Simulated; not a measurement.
Charge is removed step by step from the 6s1/2 level of the hassium ion Hs16+, starting from [Rn] 5f6. Method: Dirac Kohn-Sham, BLYP, spin-unpolarised, spherical densities, point nucleus; open shells fill j = l - 1/2 first; computed with a radial shooting solver on a logarithmic mesh with Libxc functionals.

removed (e)  E - E(0) (eV)  eigenvalue (eV)  E minus straight line (eV)
0                    0.000          -399.90                       0.000
0.25                100.72          -405.90                      -2.257
0.5                 202.95          -411.91                      -3.012
0.75                306.68          -417.95                      -2.261
1                   411.92          -423.99                       0.000

Removing the whole electron costs 411.92 eV by Delta-SCF, against 399.90 eV from minus the eigenvalue at the starting occupation. Slater's transition state (half an electron removed) gives 411.91 eV. Integrating minus the eigenvalue over the occupation (Janak's theorem) gives 411.92 eV. The mean slope of the eigenvalue, de/dn, is 24.1 eV per electron.

Timing: 5 timed runs behind this needed 0.27 s of wall time each, on one thread (processor not recorded).
